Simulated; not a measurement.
All-electron atom: Bk+ in [Rn] 5f9 7s1 (the NIST ground configuration).

Calculated with a radial shooting solver on a logarithmic mesh with Libxc functionals: scalar-relativistic Kohn-Sham, PBE, spin-polarised, spherical densities, point nucleus; open shells are filled with parallel spins first (spin-orbit coupling, left out, can overturn this in heavy ions).

Energy parts (hartree):
part                       energy
total                 -32077.3481
kinetic                38747.4648
electron-nucleus      -82127.0541
Hartree                11822.4587
exchange-correlation    -520.2175

Orbitals (lengths in bohr, moments of r in powers of bohr; r(max) is where P^2 peaks):
| orbital | occ. | eigenvalue (hartree) | r(max) | <r> | <1/r> |
|---|---|---|---|---|---|
| 1s up | 1 | -4864.813 | 0.007334 | 0.01257 | 136.2 |
| 1s down | 1 | -4864.813 | 0.007334 | 0.01257 | 136.2 |
| 2s up | 1 | -928.6353 | 0.04435 | 0.05275 | 32.08 |
| 2s down | 1 | -928.6346 | 0.04435 | 0.05275 | 32.08 |
| 2p up | 3 | -755.0165 | 0.03857 | 0.05000 | 25.86 |
| 2p down | 3 | -755.0157 | 0.03857 | 0.05000 | 25.86 |
| 3s up | 1 | -238.5500 | 0.1260 | 0.1363 | 11.75 |
| 3s down | 1 | -238.5281 | 0.1260 | 0.1363 | 11.75 |
| 3p up | 3 | -191.0069 | 0.1303 | 0.1420 | 10.02 |
| 3p down | 3 | -190.9837 | 0.1303 | 0.1419 | 10.02 |
| 3d up | 5 | -153.3877 | 0.1068 | 0.1295 | 9.236 |
| 3d down | 5 | -153.3695 | 0.1068 | 0.1295 | 9.236 |
| 4s up | 1 | -62.78287 | 0.2799 | 0.2935 | 5.141 |
| 4s down | 1 | -62.76876 | 0.2800 | 0.2935 | 5.140 |
| 4p up | 3 | -47.30393 | 0.3021 | 0.3188 | 4.448 |
| 4p down | 3 | -47.29230 | 0.3021 | 0.3188 | 4.448 |
| 4d up | 5 | -32.98899 | 0.3047 | 0.3298 | 4.016 |
| 4d down | 5 | -32.97601 | 0.3047 | 0.3298 | 4.016 |
| 4f up | 7 | -18.24159 | 0.2619 | 0.3215 | 3.677 |
| 4f down | 7 | -18.22068 | 0.2620 | 0.3214 | 3.677 |
| 5s up | 1 | -14.43262 | 0.5740 | 0.6012 | 2.356 |
| 5s down | 1 | -14.36507 | 0.5734 | 0.6001 | 2.361 |
| 5p up | 3 | -9.54199 | 0.6413 | 0.6805 | 2.010 |
| 5p down | 3 | -9.45405 | 0.6403 | 0.6790 | 2.016 |
| 5d up | 5 | -4.73811 | 0.7183 | 0.7903 | 1.682 |
| 5d down | 5 | -4.63289 | 0.7165 | 0.7885 | 1.687 |
| 5f up | 7 | -0.41096 | 0.8978 | 1.224 | 1.103 |
| 5f down | 2 | -0.30710 | 0.8967 | 1.262 | 1.084 |
| 6s up | 1 | -2.28107 | 1.209 | 1.325 | 1.000 |
| 6s down | 1 | -2.18122 | 1.213 | 1.334 | 0.9920 |
| 6p up | 3 | -1.14238 | 1.467 | 1.674 | 0.7717 |
| 6p down | 3 | -1.06639 | 1.478 | 1.694 | 0.7609 |
| 7s up | 1 | -0.35522 | 3.125 | 3.580 | 0.3482 |
| 7s down | 0 | -0.31262 | 3.174 | 3.612 | 0.3447 |

The highest occupied level is 5f down at -8.357 eV. The configuration is held as typed, so some empty levels lie below it. Summed over all electrons, <r^2> = 69.92 bohr^2, which gives a Langevin (diamagnetic) susceptibility term of -55.4 x 10^-6 cm^3/mol. For comparison, the ionisation energy in NIST's Atomic Spectra Database is 11.9 eV (semi-empirical). In exact Kohn-Sham theory the highest level is minus the ionisation energy, but local and semilocal functionals leave it too shallow, through self-interaction and a potential that decays too fast; potentials with the right tail come closer.

The calculation behind this took 0.41 s (wall time) on one thread (processor not recorded).
